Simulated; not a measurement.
Isolated molecules relaxed with PBE0-D4/def2-TZVP; ΔE leaves out vibrations. CBS: MP2 limit from def2 TZ/QZ plus the TZ coupled-cluster correction, frozen cores. This one scheme is used for every species, atoms too. DFT in def2-TZVPP. B3LYP here is the variant with VWN-RPA as its local correlation; programs differ in this. No spin–orbit coupling; open shells (•) take unrestricted orbitals. Spin–orbit coupling would lower the free atoms: a little for Cl. One conformer a species, not always the lowest.

Consider the homolysis of the C–Cl bond: `O[SiH](Cl)CCl` → `[CH2][SiH](O)Cl`• + Cl•.

`O[SiH](Cl)CCl`:

Z-matrix (Å, degrees):
```
Si
Cl 1 2.051
C 1 1.876 2 107.3
O 1 1.628 2 111.8 3 -121.4
H 1 1.476 2 108.4 3 120.8
Cl 3 1.787 1 108.7 2 -72.4
H 3 1.091 1 111.2 2 169.6
H 3 1.090 1 112.6 2 47.0
H 4 0.961 1 116.5 2 70.6
```

`[CH2][SiH](O)Cl`•:

```xyz
8

C     0.518    1.190   -0.119
Si   -0.021   -0.552   -0.287
O    -0.239   -1.285    1.159
Cl   -1.768   -0.538   -1.380
H     0.114    1.993   -0.727
H     1.299    1.482    0.577
H     0.948   -1.407   -1.001
H    -0.851   -0.883    1.778
```

Problem. What is ΔE at CCSD(T)/CBS? (Best estimate.)

Solution. Computed: +3.64 eV.

Problem. What do these levels give: r2SCAN-D4, B3LYP-D4, ωB97X-V, ωB97M-V, PBE, r2SCAN, PBE0, SCS-MP2/def2-TZVPP, CCSD(T)/def2-TZVPP, HF/def2-QZVPP, SCS-MP2/def2-QZVPP, CCSD/CBS(def2)? (Estimate.)

Solution. Computed: r2SCAN-D4 3.47, B3LYP-D4 3.44, ωB97X-V 3.64, ωB97M-V 3.67, PBE 3.66, r2SCAN 3.45, PBE0 3.53, SCS-MP2/def2-TZVPP 3.58, CCSD(T)/def2-TZVPP 3.47, HF/def2-QZVPP 2.04, SCS-MP2/def2-QZVPP 3.68, CCSD/CBS(def2) 3.48 eV.

Largest T1 diagnostic among the species: 0.011.

From PBE to PBE0 (25 % exact exchange), in def2-TZVPP and without D4, ΔE moves by −0.12 eV: exact exchange takes away binding that semilocal exchange gives to molecules. In def2-TZVPP, CCSD(T) changes the Hartree–Fock value by +1.43 eV (the triples alone add +0.16 eV) and MP2 changes it by +1.70 eV; breaking electron pairs costs correlation energy, which Hartree–Fock lacks.

Wall-clock times of runs on species here (8 to 9 atoms): PBE0-D4/def2-TZVPP single point (2 runs), 2.4 to 6 s each; r2SCAN-D4/def2-TZVPP single point (2 runs), 3.1 to 9 s each; wB97X-V/def2-TZVPP single point (2 runs), 6 to 14 s each; wB97M-V/def2-TZVPP single point (2 runs), 7 to 19 s each; PBE0-D4/def2-TZVP relaxation (2 runs), 33 to 55 s each; CCSD(T)/def2-TZVPP single point (2 runs), 73 s to 3.4 min each. They ran on 4 threads of Arm Neoverse N1 or Intel Xeon Platinum 8581C. The hosts were shared, so the times are rough. The program was a development build.
